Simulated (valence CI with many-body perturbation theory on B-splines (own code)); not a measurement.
Values are calculated unless marked as measured or tabulated.
# Hyperfine factors and g values of Pa⁴⁹⁺

Method: configuration interaction combined with many-body perturbation theory (CI+MBPT): six valence electrons over a frozen Dirac-Fock core [Kr], a basis of 7 s, 7 p, 8 d, 6 f, 4 g, 1 h functions for each j, with the one-electron correlation potential Σ1, the two-electron term Σ2, the three-electron term Σ3, Breit, model QED; selected CI, second order for the rest, scaled by the run's own slope (own B-spline code, finite nucleus).

No measured spectrum was set against this ion. As an estimate, large intervals hold to a few tenths of a per cent, small ones and those within an open d or f shell to about a per cent. Among the levels kept, up to 670 cm⁻¹ of a level comes from second order outside the variational space, and about a tenth of that is noise between levels of different J, which matters for small intervals. The list stops below the first excitations out of the core. Only levels of the ground parity were solved; by the run's estimate the other parity begins above the list, which can be wrong where configurations are misplaced.

A/g_I is the dipole constant over the nuclear g factor μ/I (μ in nuclear magnetons, uniformly magnetised nucleus), B/Q the quadrupole constant per barn. Both hold the static response of the core; the bare values leave it out. Large factors of s and p1/2 electrons are usually good to 5 to 10 %; those of open d and f shells near neutrality can be off by tens of per cent, and small factors of p3/2, d and f electrons come from cancelling terms and can be off by a factor of two or in sign, in half-filled shells by more. B is blank for J = 1/2, where it vanishes, and for nearly pure S terms. Energies count from the lowest level. Levels with J = 0 are left out.

Levels are named by their leading jj configuration (3d3/2^4 stands for four electrons in 3d with j = 3/2), which in mixed levels can hold well under half, so a name can repeat and another be missing. Letters in brackets count levels of one name in rising energy.

```csv
Level,E (cm⁻¹),g,A/g_I (MHz),A/g_I bare,B/Q (MHz/b),B/Q bare
(4d3/2^4 4d5/2^2) J=4,0,1.225,21400,22400,40800,39200
(4d3/2^4 4d5/2^2) J=2,31273,1.242,21100,22100,-25900,-24800
(4d3/2^3 4d5/2^3) J=3 [a],397810,1.326,12200,13700,-1380,-1480
(4d3/2^3 4d5/2^3) J=4 [a],402310,1.187,22500,23200,38800,37700
(4d3/2^3 4d5/2^3) J=1 [a],418070,1.237,23100,24100,-14600,-13900
(4d3/2^3 4d5/2^3) J=5,437650,1.130,28200,28600,22400,21800
(4d3/2^3 4d5/2^3) J=6,440560,1.100,31900,32100,-44600,-43300
(4d3/2^3 4d5/2^3) J=2 [a],464330,0.999,39000,38700,-29600,-28400
(4d3/2^3 4d5/2^3) J=3 [b],471750,1.067,34400,34500,4590,4160
(4d3/2^3 4d5/2^3) J=1 [b],526760,1.262,11600,12600,30600,29500
(4d3/2^3 4d5/2^3) J=4 [b],530590,1.052,35900,35900,-38700,-37600
(4d3/2^3 4d5/2^3) J=2 [b],532880,1.121,29300,29700,58700,56700
(4d3/2^3 4d5/2^3) J=3 [c],535340,1.059,35500,35500,-49300,-47500
(4d3/2^2 4d5/2^4) J=2 [a],819710,1.428,990,2960,-13400,-13000
(4d3/2^2 4d5/2^4) J=4 [a],846760,1.106,29800,30100,11200,11100
(4d3/2^2 4d5/2^4) J=3 [a],855980,1.203,20800,21600,-13900,-13400
(4d3/2^2 4d5/2^4) J=5,866410,1.090,32600,32800,-29900,-28700
(4d3/2^2 4d5/2^4) J=6,882730,1.053,35500,35500,-41500,-39900
(4d3/2^2 4d5/2^4) J=3 [b],891830,0.987,40700,40300,-779,-729
(4d3/2^2 4d5/2^4) J=1,895150,0.980,41700,41300,-13200,-12700
(4d3/2^2 4d5/2^4) J=4 [b],909640,1.042,37300,37300,1160,965
(4d3/2^2 4d5/2^4) J=2 [b],912940,1.050,36100,36100,-28600,-27700
(4d3/2^2 4d5/2^4) J=2 [c],961720,0.904,48300,47500,3140,3130
(4d3/2^2 4d5/2^4) J=4 [c],981400,1.156,25400,26000,-48600,-46900
(4d3/2^2 4d5/2^4) J=2 [d],1047700,1.031,36800,36700,44000,42500
(4d3/2 4d5/2^5) J=1,1272200,1.494,-7500,-5210,-8760,-8390
(4d3/2 4d5/2^5) J=4,1326000,1.033,37200,37100,-8520,-7790
(4d3/2 4d5/2^5) J=2,1346300,1.169,25100,25700,-51700,-50100
(4d3/2 4d5/2^5) J=3,1355400,1.066,33900,34000,-44400,-42800
```

Q: Take the isotope of mass number 231, with I = 3/2, μ = 1.99 μN and Q = -1.72 b. What is the hyperfine structure of (4d3/2^3 4d5/2^3) J=2 [a]?

A: From the table A = 51800 MHz, B = 50900 MHz. Shifts from the centre of gravity in MHz: F = 1/2: -189000, F = 3/2: -155000, F = 5/2: -57700, F = 7/2: 168000.

Time and hardware: the run behind this took 21 min of wall time on one thread of Intel Xeon at 2.3 GHz. The host was shared with other jobs, which can slow a run.
